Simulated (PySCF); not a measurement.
## Radial density of Cm⁷⁶⁺ (curium, charge +76)

UHF, [Ar] 3d2, high-spin 3F determinant. Calculation: PySCF 2.14, in an even-tempered Gaussian basis (16 s from 27 bohr⁻², ratio 2.5; 10 p from 35 bohr⁻², ratio 2.5; 7 d from 35 bohr⁻², ratio 2.5; 4 f from 120 bohr⁻², ratio 2.7; 3 g from 180 bohr⁻², ratio 2.7); no relativity, point nucleus.

| r (bohr) | 4πr²ρ (e/bohr) | 4πr²(ρα − ρβ) |
| --- | --- | --- |
| 0.000256 | 0.4982 | 0.0000 |
| 0.000430 | 1.363 | 0.0000 |
| 0.000723 | 3.645 | 0.0000 |
| 0.00122 | 9.382 | -0.0001 |
| 0.00205 | 22.64 | -0.0002 |
| 0.00344 | 49.05 | -0.0004 |
| 0.00579 | 88.88 | -0.0006 |
| 0.00973 | 121.4 | 0.0018 |
| 0.0164 | 118.2 | 0.0449 |
| 0.0275 | 125.8 | 0.5359 |
| 0.0463 | 160.3 | 3.9597 |
| 0.0779 | 89.55 | 14.1403 |
| 0.131 | 89.00 | 15.3979 |
| 0.220 | 22.36 | 2.2716 |
| 0.371 | 0.2359 | 0.0212 |

A non-relativistic calculation at this Z misses sizeable relativistic shifts. Spin-orbit coupling is strong in this species (close to jj coupling), so the high-spin LS determinant is a model state, not a physical level.
